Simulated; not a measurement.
Start from `C[CH2][AlH][SeH]` and change one element to get `CCB[SeH]`.

PBE0-D4/def2-TZVP geometries, multiplicity 1. Each molecule was computed in one conformer, which needn't be the lowest.

Scalar relativity is left out up to krypton.

```json
{"property": "HOMO energy (ωB97M-V/def2-TZVPP) / eV", "`C[CH2][AlH][SeH]`": "-9.37"}
{"property": "HOMO energy (PBE/def2-TZVPP) / eV", "`C[CH2][AlH][SeH]`": "-6.15"}
{"property": "HOMO energy (PBE0/def2-TZVPP) / eV", "`C[CH2][AlH][SeH]`": "-7.24"}
{"property": "HOMO–LUMO gap (ωB97M-V/def2-TZVPP) / eV", "`C[CH2][AlH][SeH]`": "9.95"}
{"property": "LUMO energy (ωB97M-V/def2-TZVPP) / eV", "`C[CH2][AlH][SeH]`": "0.58"}
{"property": "LUMO energy (B3LYP/def2-TZVPP) / eV", "`C[CH2][AlH][SeH]`": "-1.21"}
```

(1) What does the change do to each property? (Estimate.)

Results:

(1) The program gave:
| property | `CCB[SeH]` | shift |
| --- | --- | --- |
| HOMO energy (ωB97M-V/def2-TZVPP) / eV | -9.72 | -0.35 |
| HOMO energy (PBE/def2-TZVPP) / eV | -6.50 | -0.35 |
| HOMO energy (PBE0/def2-TZVPP) / eV | -7.57 | -0.33 |
| HOMO–LUMO gap (ωB97M-V/def2-TZVPP) / eV | 10.66 | 0.71 |
| LUMO energy (ωB97M-V/def2-TZVPP) / eV | 0.94 | 0.36 |
| LUMO energy (B3LYP/def2-TZVPP) / eV | -1.17 | 0.04 |

B3LYP here is the variant with VWN-RPA as its local correlation; programs differ in this.

Spin–orbit coupling is left out; it splits and shifts lone-pair levels of the heavy atoms by tenths of an eV.

Positive LUMOs are unbound, so they and the gaps depend on the basis.

Wall times of runs on species here (11 atoms): PBE0-D4/def2-TZVPP single point (2 runs), 2.9 to 3.5 s each; B97M-V/def2-TZVPP single point, 5.5 s; wB97M-V/def2-TZVPP single point (2 runs), 11 to 13 s each; PBE0-D4/def2-TZVP relaxation (2 runs), 18 to 31 s each; PBE0-D4/def2-TZVP vibrational analysis, 1.9 min. They ran on 4 threads of Arm Neoverse V1 (where recorded). Some hosts were shared with other jobs. The program was a development build.
